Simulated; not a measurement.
C2H3, charge +1, singlet, geometry from GFN2-xTB (a state made from the parent by changing its charge). Base run: MP2/def2-SVP run with an electronic-structure code.

The program was given this input:
Input:
```yaml
crystal:
  periodic: [false, false, false]
  atoms:
    - {symbol: C, position_ang: [0.67175105, -0.09177650, 0.01549365]}
    - {symbol: C, position_ang: [-0.55011152, 0.07515777, -0.01268809]}
    - {symbol: H, position_ang: [1.73358218, -0.23684682, 0.03998434]}
    - {symbol: H, position_ang: [-1.11487650, 1.01897035, -0.05483287]}
    - {symbol: H, position_ang: [-1.34854289, -0.68241113, -0.00198485]}
basis:
  gaussian:
    orbitals: def2-SVP
total_charge: 1
magnetization: {spin_polarized: false}
correlation: {method: mp2}
```

The base run was repeated with changes; each row names its change, and settings that it needs were set with it.

```csv
change,ΔE vs base (mEh),MP2 correlation (Eh),basis functions
base,0.000,-0.23206,43
method = ccsd_t,-39.497,-0.23206,43
electrons = outside_noble_gas,0.000,-0.23206,43
method = bccd,(withheld),-0.23206,43
"fitting = cc-pVTZ-JKFIT (mean field), cc-pVTZ-RIFIT (correlation)",0.041,-0.23204,43
method = bccd_t,-39.525,-0.23206,43
method = rpa,(withheld),-,43
accuracy = high,0.000,-0.23206,43
method = ccsd,(withheld),-0.23206,43
lower_state_search = off,0.000,-0.23206,43
```

Task: What belongs in the gaps?

Result: 
- method = bccd, ΔE vs base (mEh): -28.695
- method = rpa, ΔE vs base (mEh): -49.083
- method = ccsd, ΔE vs base (mEh): -29.772
